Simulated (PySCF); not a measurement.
Spectrum to structure. Level of theory: PySCF, TDDFT CAM-B3LYP/def2-SVPD, vertical, gas phase, core orbitals frozen in the response. Geometries: GFN2-xTB, one conformer each.

```
state  E (eV)  λ (nm)       f
   S1    4.17   297.6  0.0002
   S2    4.35   285.1  0.0005
   S3    4.41   281.3   0.083
   S4    5.91   209.7   1.464
   S5    6.33   195.7  0.0010
   S6    6.56   189.0  0.0014
   S7    6.63   187.0   0.076
   S8    6.66   186.0  0.0004
```

Question: Which structure fits? All have the formula C7H5Cl.
A. `C#C/C=C(\Cl)C#CC`
B. `ClC1=CC2=C(C=C1)C2`
C. `C=CC#CC#CCCl`

Answer: C. Its S1, at 4.17 eV, is the lowest among the candidates; the nearest of the others has S1 at 4.72 eV. S1 is HOMO→LUMO+1 (76%), HOMO-1→LUMO (14%). Löwdin shares by element: HOMO carbon 68% or more (atoms not listed hold the other 32%); LUMO carbon 66% or more (atoms not listed hold the other 34%). At the same level the other candidates give, for their lowest levels:
- `C#C/C=C(\Cl)C#CC`: 4.72 eV (f 0.582); 4.98 eV (f 0.000); 5.25 eV (f 0.000); 5.48 eV (f 0.000); 5.99 eV (f 0.001); T1 2.72 eV; HOMO -7.84, LUMO -0.70 eV
- `Clc1ccc2c(c1)C2`: 5.12 eV (f 0.056); 5.66 eV (f 0.062); 6.08 eV (f 0.004); 6.30 eV (f 0.000); 6.52 eV (f 0.000); T1 3.89 eV; HOMO -8.05, LUMO 0.32 eV
Triplets come from the Tamm–Dancoff approximation.

Timing: 3 timed runs behind this (TDDFT CAM-B3LYP/def2-SVPD; inputs of 13 atoms) took 37 to 66 s of wall time each, on one thread (processor not recorded).
